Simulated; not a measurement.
Ru, configuration [Kr] 4d7 5s1 (the NIST ground configuration).

Method: scalar-relativistic Kohn-Sham, AM05, spin-polarised, spherical densities, finite nucleus; open shells are filled with parallel spins first (spin-orbit coupling, left out, can overturn this in heavy ions); Fermi nuclear charge, rms radius 4.4809 fm; computed with a radial shooting solver on a logarithmic mesh with Libxc functionals.

Energy parts (hartree):
total: -4526.47904
kinetic: 4679.59183
electron-nucleus: -10923.99080
Hartree: 1847.06297
exchange-correlation: -129.14304

Orbitals (lengths in bohr, moments of r in powers of bohr):
orbital  occ.  eigenvalue (hartree)      <r>
1s up       1             -805.1516  0.03347
1s down     1             -805.1508  0.03347
2s up       1             -115.7877   0.1458
2s down     1             -115.7736   0.1458
2p up       3             -103.7465   0.1270
2p down     3             -103.7355   0.1270
3s up       1             -20.36589   0.4033
3s down     1             -20.35650   0.4032
3p up       3             -16.41056   0.4035
3p down     3             -16.40011   0.4034
3d up       5             -10.03607   0.3844
3d down     5             -10.02154   0.3842
4s up       1              -2.82307    1.020
4s down     1              -2.75847    1.017
4p up       3              -1.72642    1.130
4p down     3              -1.65763    1.126
4d up       5              -0.21767    1.692
5s up       1              -0.17516    3.269
4d down     2              -0.14172    1.723
5s down     0              -0.11839    3.589
5p up       0              -0.04077    4.912

The highest occupied level is 4d down at -3.857 eV. Spin moment in Bohr magnetons: 4.

Cost: the calculation behind this took 0.2 s on one thread (processor not recorded).
